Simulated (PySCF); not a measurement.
Members of one series of related molecules.

All values: B3LYP/def2-SVPD (PySCF) at GFN2-xTB geometries, gas phase, one conformer each. Core orbitals are frozen in the response; Δα² is half the sum of the squared differences of the principal polarisabilities.

Question: Rank by mean static polarisability, highest first.
A. `C#CCNC(=O)[SiH3]`
B. `C#CC(=C)NC(=O)[SiH3]`
C. `C#C[Si@@H](C)NC(=O)[SiH3]`
D. `C#C[C@@H](C)NC(=O)[SiH3]`

Answer: C (16.46 Å³), B (15.14 Å³), D (14.76 Å³), A (12.92 Å³).

Question: Rank by HOMO energy, lowest first.
A. `O=C(NC(=C)C#C)[SiH3]`
B. `C#C[Si@@H](C)NC(=O)[SiH3]`
C. `C#C[C@@H](C)NC(=O)[SiH3]`

Answer: B (-7.06 eV), C (-6.87 eV), A (-6.75 eV).

All values together:

| SMILES | change | formula | μ (D) | HOMO (eV) | LUMO (eV) | α (Å³) | Δα (Å³) | electrons | α per electron (Å³) |
| --- | --- | --- | --- | --- | --- | --- | --- | --- | --- |
| C#C[C@@H](C)NC(=O)[SiH3] | parent | C5H9NOSi | 3.30 | -6.87 | -0.60 | 14.76 | 5.47 | 68 | 0.217 |
| C#CC(=C)NC(=O)[SiH3] | C-C bond made double | C5H7NOSi | 3.16 | -6.75 | -1.52 | 15.14 | 8.58 | 66 | 0.229 |
| C#C[Si@@H](C)NC(=O)[SiH3] | C replaced by Si | C4H9NOSi2 | 2.93 | -7.06 | -0.92 | 16.46 | 6.64 | 76 | 0.217 |
| C#CCNC(=O)[SiH3] | terminal C group replaced by H | C4H7NOSi | 3.27 | -6.93 | -0.63 | 12.92 | 5.85 | 60 | 0.215 |

Conformers: `[CH:1]#[C:2][C@@H:3]([CH3:4])[NH:5][C:6](=[O:7])[SiH3:8]` with C2–C3–N5–C6 125°, C3–N5–C6–O7 0°; `[CH:1]#[C:2][C:3](=[CH2:4])[NH:5][C:6](=[O:7])[SiH3:8]` with C2–C3–N5–C6 180°, C3–N5–C6–O7 0°; `[CH:1]#[C:2][Si@@H:3]([CH3:4])[NH:5][C:6](=[O:7])[SiH3:8]` with C2–Si3–N5–C6 175°, Si3–N5–C6–O7 0°; `[CH:1]#[C:2][CH2:3][NH:4][C:5](=[O:6])[SiH3:7]` with C2–C3–N4–C5 125°, C3–N4–C5–O6 4°.

Give the shifts from the parent, `C#C[C@@H](C)NC(=O)[SiH3]`.

```tsv
SMILES	change in μ (D)	change in HOMO (eV)	change in LUMO (eV)	change in mean α (Å³)
C#CC(=C)NC(=O)[SiH3]	-0.14	+0.12	-0.92	+0.38
C#C[Si@@H](C)NC(=O)[SiH3]	-0.37	-0.19	-0.32	+1.70
C#CCNC(=O)[SiH3]	-0.03	-0.06	-0.03	-1.84
```

Cost: 4 timed runs behind this (TDDFT B3LYP/def2-SVPD; inputs of 14 to 17 atoms) took 70 s to 1.9 min of wall time each, on one thread of Arm Neoverse N1. The hosts were shared, so the times are rough.
